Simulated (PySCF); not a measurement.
The geometry is a symmetric top (two equal second moments of its nuclear charge) and had no frequency check at the DFT level, so a distortion to lower symmetry isn't ruled out.

Delta-SCF ions had no search for a lower state. Excitations are Tamm–Dancoff values on a coarser integration grid. The basis has no diffuse functions, so Rydberg states are missing or too high.

**cyclo[12]carbon `C1#CC#CC#CC#CC#CC#C1` (charge 0, multiplicity 1)**

The numbers are results of PySCF with CAM-B3LYP-D3(BJ)/def2-SVP, not measurements.

```json
{
 "HOMO": "-7.64 eV",
 "dipole_moment": "0.00 D",
 "LUMO": "-2.67 eV",
 "HOMO–LUMO gap": "4.97 eV",
 "S1 excitation (TDA)": "1.92 eV",
 "S1 oscillator strength": "0.003",
 "T1 excitation (TDA)": "1.28 eV",
 "S1–T1 gap (TDA)": "0.64 eV",
 "vertical ionisation energy (Delta-SCF)": "8.42 eV",
 "vertical electron affinity (Delta-SCF)": "1.91 eV",
 "total_energy": "-12413.37 eV",
 "cost": "around 7 core-minutes (rough)"
}
```

```xyz
12

C     -2.0452     1.2557     0.0005
C     -1.2938     2.2386    -0.0056
C      0.0650     2.3988    -0.0096
C      1.2919     2.2401    -0.0120
C      2.1099     1.1431    -0.0097
C      2.5853     0.0010    -0.0066
C      2.0450    -1.2560    -0.0009
C      1.2942    -2.2394     0.0046
C     -0.0647    -2.3989     0.0092
C     -1.2915    -2.2393     0.0123
C     -2.1099    -1.1428     0.0105
C     -2.5863    -0.0010     0.0073
```
